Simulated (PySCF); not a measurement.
1-hydroxysiletane (C3H8OSi), SMILES O[SiH]1CCC1. Atoms are numbered in the order given.

```xyz
13

O      1.9097     0.8205    -0.2855
Si     0.5272     0.1552     0.4106
C     -1.1499     0.8603    -0.1126
C     -1.6450    -0.6231    -0.1424
C     -0.2931    -1.3815    -0.3480
H      2.7061     0.8075     0.2712
H      0.7252     0.0529     1.9063
H     -1.7222     1.5699     0.5153
H     -1.0826     1.2750    -1.1407
H     -2.0873    -0.8948     0.8393
H     -2.4169    -0.8372    -0.9118
H     -0.0427    -1.4549    -1.4276
H     -0.2104    -2.3899     0.1013
```
Charge 0, spin multiplicity 1.

The structure is a stationary point at PBE-D3(BJ)/def2-SVP. Other conformers were not sampled.

All values below come from PBE/def2-TZVP (PySCF).

ESP charges are fitted to the potential on shells at 1.4 to 2.0 van der Waals radii. Atomic charges (e):

```json
[
 {"atom": "O1", "Löwdin": "-0.13", "ESP fit": "-0.65", "meta-Löwdin": "-0.72", "IAO": "-0.76", "Mulliken": "-0.49"},
 {"atom": "Si2", "Löwdin": "0.17", "ESP fit": "0.65", "meta-Löwdin": "___", "IAO": "1.09", "Mulliken": "0.40"},
 {"atom": "C3", "Löwdin": "-0.35", "ESP fit": "-0.47", "meta-Löwdin": "-0.47", "IAO": "-0.57", "Mulliken": "-0.31"},
 {"atom": "C4", "Löwdin": "-0.28", "ESP fit": "0.13", "meta-Löwdin": "-0.20", "IAO": "-0.26", "Mulliken": "-0.17"},
 {"atom": "C5", "Löwdin": "-0.35", "ESP fit": "-0.50", "meta-Löwdin": "-0.47", "IAO": "-0.58", "Mulliken": "-0.32"},
 {"atom": "H6", "Löwdin": "0.18", "ESP fit": "0.40", "meta-Löwdin": "___", "IAO": "0.36", "Mulliken": "0.31"},
 {"atom": "H7", "Löwdin": "-0.04", "ESP fit": "-0.15", "meta-Löwdin": "___", "IAO": "-0.15", "Mulliken": "-0.06"},
 {"atom": "H8", "Löwdin": "0.13", "ESP fit": "0.11", "meta-Löwdin": "___", "IAO": "0.15", "Mulliken": "0.11"},
 {"atom": "H9", "Löwdin": "0.14", "ESP fit": "0.17", "meta-Löwdin": "___", "IAO": "0.15", "Mulliken": "0.11"},
 {"atom": "H10", "Löwdin": "0.14", "ESP fit": "0.04", "meta-Löwdin": "0.11", "IAO": "0.14", "Mulliken": "0.10"},
 {"atom": "H11", "Löwdin": "0.13", "ESP fit": "0.01", "meta-Löwdin": "0.11", "IAO": "0.14", "Mulliken": "0.11"},
 {"atom": "H12", "Löwdin": "0.14", "ESP fit": "0.16", "meta-Löwdin": "___", "IAO": "0.15", "Mulliken": "0.11"},
 {"atom": "H13", "Löwdin": "0.13", "ESP fit": "0.11", "meta-Löwdin": "___", "IAO": "0.15", "Mulliken": "0.11"}
]
```

Question: What belongs in the gaps? (Estimate from the structure and the level; the computed values follow.)

Answer: 
- Si2, meta-Löwdin: 0.93
- H6, meta-Löwdin: 0.35
- H7, meta-Löwdin: -0.12
- H8, meta-Löwdin: 0.12
- H9, meta-Löwdin: 0.12
- H12, meta-Löwdin: 0.12
- H13, meta-Löwdin: 0.12

Computed Mayer and Wiberg (Löwdin basis) orders of the bonds:
```csv
bond,Mayer,Wiberg
O1–Si2,1.21,1.67
Si2–C3,1.00,1.09
C3–C4,0.98,1.20
Si2–C5,0.98,1.08
C4–C5,0.98,1.20
O1–H6,0.88,1.02
Si2–H7,0.90,0.89
C3–H8,0.94,0.88
C3–H9,0.93,0.85
C4–H10,0.95,0.85
C4–H11,0.94,0.87
C5–H12,0.93,0.85
C5–H13,0.94,0.88
```
